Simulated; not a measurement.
Si II, configuration [Ne] 3s2 3p1 (the NIST ground configuration).

Calculated with a radial shooting solver on a logarithmic mesh with Libxc functionals: Dirac Kohn-Sham, exchange-only B88, spin-unpolarised, spherical densities, point nucleus; open shells fill j = l - 1/2 first.

Energy parts (eV):
total: -7869.491
kinetic: 7904.312
electron-nucleus: -18697.204
Hartree: 3469.184
exchange: -545.783

Orbitals (lengths in bohr, moments of r in powers of bohr):
orbital  occ.  eigenvalue (eV)     <r>
1s1/2       2        -1795.646  0.1113
2s1/2       2        -147.7050  0.5683
2p1/2       2        -104.3860  0.5360
2p3/2       4        -103.7361  0.5383
3s1/2       2         -18.1569   2.065
3p1/2       1         -10.8670   2.487
3p3/2       0         -10.8262   2.494

The highest occupied level is 3p1/2 at -10.867 eV. The density falls to 0.001 e/bohr^3 at r = 3.95 bohr. Summed over all electrons, <r^2> = 20.14 bohr^2, which gives a Langevin (diamagnetic) susceptibility term of -15.9 x 10^-6 cm^3/mol. For comparison, the ionisation energy in NIST's Atomic Spectra Database is 16.346 eV (measured). In exact Kohn-Sham theory the highest level is minus the ionisation energy, but local and semilocal functionals leave it too shallow, through self-interaction and a potential that decays too fast; potentials with the right tail come closer.

Beside tabulated values, note that spin-unpolarised runs miss the spin-polarisation part of the exchange energy of open shells.

Cost: the run behind this needed 0.05 s (wall time) on one thread (processor not recorded).
